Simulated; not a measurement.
## Molecular dynamics of Na16H

input.yaml

```yaml
crystal:
  lattice:
    - [8.46, 0.0, 0.0]
    - [0.0, 8.46, 0.0]
    - [0.0, 0.0, 8.46]
  atoms:
    - { symbol: Na, position: [-0.00570268, -3.75e-06, 0.00887614] }
    - { symbol: Na, position: [0.49390846, 1.238e-05, -0.00157321] }
    - { symbol: Na, position: [0.00127099, 0.50002746, 0.0010962] }
    - { symbol: Na, position: [-0.00647814, -3.71e-06, 0.48970493] }
    - { symbol: Na, position: [0.25631925, 0.25146874, 0.24974871] }
    - { symbol: Na, position: [0.50460324, 0.50001678, -0.00067981] }
    - { symbol: Na, position: [0.49334344, 1.206e-05, 0.50147024] }
    - { symbol: Na, position: [0.75618148, 0.24017389, 0.25007211] }
    - { symbol: Na, position: [0.00141893, 0.50002726, 0.49825679] }
    - { symbol: Na, position: [0.25634751, 0.74853574, 0.24974903] }
    - { symbol: Na, position: [0.24554781, 0.25046636, 0.74965727] }
    - { symbol: Na, position: [0.50444282, 0.50001657, 0.50004305] }
    - { symbol: Na, position: [0.7562201, 0.75989613, 0.25007207] }
    - { symbol: Na, position: [0.74864743, 0.24861974, 0.74944181] }
    - { symbol: Na, position: [0.2455558, 0.74956465, 0.74965743] }
    - { symbol: Na, position: [0.74864017, 0.75141179, 0.74944209] }
    - { symbol: H, position: [0.87518159, 8.63e-06, 0.24984135] }
basis:
  ecutwfc: 420.0
kpoints:
  mp_grid: { grid: [2, 2, 2] }
hamiltonian:
  xc: pbe
  dispersion: d3bj
scf:
  occupations: { method: fermi_dirac, width: 0.002 }
  lower_state_search: "off"
  max_iter: 84
md:
  timestep: 0.75
  n_steps: 160
  ensemble: nvt_langevin
  temperature: 600.0
  initial_velocities: maxwell_boltzmann
  seed: 622623
  friction: 0.01
```

Command:

```bash
$ dft run input.yaml --threads 2 --pin off --max-ram 5120MiB --backend cpu --events-out ev --progress --plain --runs-dir out
```

It starts from a relaxed structure.

Output, in part (step lines):

```
md step     0: t =     0.00 fs  T =   564.7 K  F+E_penalty+E_count = -23800.48004174 eV  E_kin = 1.240896 eV  (19 SCF iters)
[... lines left out ...]
```

The steps, from the saved trajectory:

```
time (fs)  T (K)  potential energy less start (eV)
        0    565                             0.000
     3.75    584                             0.013
      7.5    623                             0.042
    11.25    564                             0.080
       15    549                             0.125
    18.75    492                             0.172
     22.5    486                             0.221
    26.25    473                             0.278
       30    511                             0.323
    33.75    460                             0.368
     37.5    392                             0.426
    41.25    354                             0.477
       45    380                             0.528
    48.75    338                             0.581
     52.5    403                             0.640
    56.25    306                             0.682
       60    305                             0.697
    63.75    334                             0.717
     67.5    302                             0.733
    71.25    300                             0.754
       75    309                             0.778
    78.75    332                             0.793
     82.5    426                             0.778
    86.25    541                             0.750
       90    560                             0.725
    93.75    574                             0.703
     97.5    609                             0.671
   101.25    648                             0.644
      105    686                             0.626
   108.75    629                             0.629
    112.5    586                             0.661
   116.25    555                             0.702
      120    485                             0.750
```

The run went to its last step. The mean temperature of the second half is 19 % below the set value. A run of 0.12 ps of so small a system gives no equilibrium averages. The smearing is very narrow for this mesh. Limits of this set-up: coarse k mesh, odd electron count without spin, a small cell, in which the defect meets its images, a typed lattice constant that wasn't relaxed here.

Mean squared displacements from the first frame to the last, about the centre of mass: Na 0.21 Å², H 0.14 Å².

Last frame:

```xyz
17
Lattice="8.4600 0.0000 0.0000 0.0000 8.4600 0.0000 0.0000 0.0000 8.4600" Properties=species:S:1:pos:R:3
Na -0.637 0.649 0.060
Na 4.367 0.014 -0.196
Na -0.830 3.804 -0.258
Na -0.351 -0.087 4.319
Na 2.238 2.110 1.925
Na 4.409 4.667 -0.014
Na 3.954 0.148 4.446
Na 6.639 2.276 2.736
Na 0.141 4.606 4.215
Na 1.909 6.407 1.803
Na 1.789 2.286 6.571
Na 4.239 4.789 4.113
Na 6.431 6.387 2.259
Na 6.264 2.318 6.087
Na 2.018 6.130 6.342
Na 6.220 6.556 6.112
H 7.617 0.254 2.210
```

The run took 12 min on 2 threads of INTEL(R) XEON(R) PLATINUM 8581C CPU @ 2.10GHz (Emerald Rapids), on a shared host, peak memory 1.3 GiB.
